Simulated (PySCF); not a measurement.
Excitation energies in several basis sets

C3H6O2Si.
Numbering: `[O:1]=[C:2]1[O:3][CH2:4][CH2:5][SiH2:6]1` (hydrogens: H7, H8 on C4; H9, H10 on C5; H11, H12 on Si6)

TDDFT with PBE0 (PySCF), vertical singlets, core orbitals frozen in the response, spherical d and f functions. Isolated species at its PBE0-D3(BJ)/def2-SVP geometry (one conformer only).

| basis | functions | diffuse | S1 (eV) | S2 (eV) | S3 (eV) | S4 (eV) | S5 (eV) | LUMO (eV) | α (au) |
| --- | --- | --- | --- | --- | --- | --- | --- | --- | --- |
| 6-31G* | 100 | no | 4.75 | 6.47 | 7.04 | 7.41 | 7.63 | -0.28 | 56.1 |
| def2-SVP | 118 | no | 4.68 | 6.64 | 6.94 | 7.20 | 7.52 | -0.52 | 58.1 |
| 6-31+G* | 124 | yes | 4.71 | 6.14 | 6.44 | 6.93 | 7.05 | -0.70 | 63.3 |
| def2-SVPD | 178 | yes | 4.66 | 6.40 | 6.66 | 6.90 | 7.35 | -0.82 | 67.2 |
| aug-cc-pVDZ | 196 | yes | 4.66 | 6.05 | 6.37 | 6.80 | 6.85 | -0.75 | 68.4 |
| def2-TZVP | 228 | no | 4.64 | 6.34 | 6.75 | 6.97 | 7.38 | -0.72 | 64.8 |
| def2-TZVPD | 288 | yes | 4.62 | 6.15 | 6.42 | 6.81 | 7.04 | -0.81 | 68.2 |

**Question.** How much do these states and the polarisability depend on the basis?

**Answer.** States are compared by their number. Against the largest diffuse basis here (def2-TZVPD, itself not a converged limit), sets without diffuse functions differ by up to 0.13 eV in S1 and 0.59 eV in S5; the smaller diffuse sets differ by up to 0.10 and 0.31 eV. State by state, the largest deviation of a set without diffuse functions is S1 0.13, S2 0.49, S3 0.61, S4 0.60, S5 0.59 eV. The same number needn't mean the same state in each row. Against def2-TZVPD the polarisability deviates by -18% in 6-31G*, -15% in def2-SVP, -7% in 6-31+G*, -1% in def2-SVPD, 0% in aug-cc-pVDZ, -5% in def2-TZVP. A single + in a Pople set puts diffuse functions on heavy atoms only.

Wall time of the runs with 12 atoms in the input: TDDFT PBE0/6-31G*, 12 s; TDDFT PBE0/6-31+G*, 16 s; TDDFT PBE0/def2-SVP, 18 s; TDDFT PBE0/aug-cc-pVDZ, 32 s; TDDFT PBE0/def2-TZVP, 38 s; TDDFT PBE0/def2-SVPD, 51 s; TDDFT PBE0/def2-TZVPD, 68 s. They ran on one thread of Arm Neoverse V1. This isn't a like-for-like benchmark. The hosts were shared with other jobs.
